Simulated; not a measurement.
Cost and result up the ladder for (HBe-mu-Me)2 (C2H8Be2) (12 atoms). Total charge 0; singlet. Geometry: PBE0-D4/def2-TZVP.

```xyz
12

Be   -0.1445   -0.4794   -0.8946
Be   -0.1980    0.0947    1.0014
C    -1.0542    1.0004   -0.3326
C     1.2012   -0.8353    0.2868
H    -0.4026   -1.1757   -2.0190
H    -0.5244    0.1344    2.3082
H    -0.7600    1.3425   -1.3378
H    -2.1405    0.9157   -0.3378
H    -0.8072    1.8469    0.3280
H     1.7949   -0.7371   -0.6361
H     1.2873   -1.8742    0.6038
H     1.7479   -0.2327    1.0296
```

The program on 2 threads of Intel Xeon 6975P-C on a shared host. Times are rough, and most runs start from the orbitals of an earlier one. r2SCAN0-D4/def2-TZVP serves as the yardstick here, not as an exact answer. Differences are given only for rows in sets of like size (and for xTB, whose basis is part of the method), since another set adds its own error. Binding counts from free atoms at the same level (Be singlet, C triplet, H doublet; other spins of the atoms weren't run), without zero-point energy or a counterpoise term.

HSE06 is defined as in plane-wave codes, on full-range PBE exchange. Correlated methods freeze 2 core orbitals. Another isomer (singlet) lies 0.34 eV lower at PBE0-D4/def2-TZVP; other spin states weren't run for this one.

Correlated methods converge slowly with the basis.

| level | functions | binding energy per atom (eV) | difference from r2SCAN0-D4/def2-TZVP (eV) |
| --- | --- | --- | --- |
| MP2/def2-TZVP | 148 | 3.25 | -0.15 |
| r2SCAN0-D4/def2-TZVP | 148 | 3.40 | 0.00 |
| CCSD(T)/def2-TZVPP | 212 | 3.27 | -0.12 |
| PBE-D4/def2-TZVP (with forces) | 148 | 3.42 | 0.02 |
| PBE0-D4/def2-SVP | 86 | 3.41 | – |
| PBE0-D4/def2-TZVP | 148 | 3.40 | 0.00 |
| PBE-D4/def2-SVP | 86 | 3.43 | – |
| r2SCAN-D4/def2-TZVP | 148 | 3.42 | 0.02 |
| HSE06-D4/def2-TZVP | 148 | 3.40 | 0.00 |
| revPBE-D4/def2-TZVP | 148 | 3.36 | -0.04 |

(1) Estimate how long each takes.

Answers

(1) PBE-D4/def2-SVP 0.6 s; PBE0-D4/def2-SVP 0.6 s; MP2/def2-TZVP 0.75 s; revPBE-D4/def2-TZVP 1.1 s; HSE06-D4/def2-TZVP 1.2 s; PBE-D4/def2-TZVP (with forces) 1.2 s; PBE0-D4/def2-TZVP 1.3 s; r2SCAN-D4/def2-TZVP 1.6 s; r2SCAN0-D4/def2-TZVP 1.6 s; CCSD(T)/def2-TZVPP 27 s. On shared hardware such times vary by a factor of up to 3.
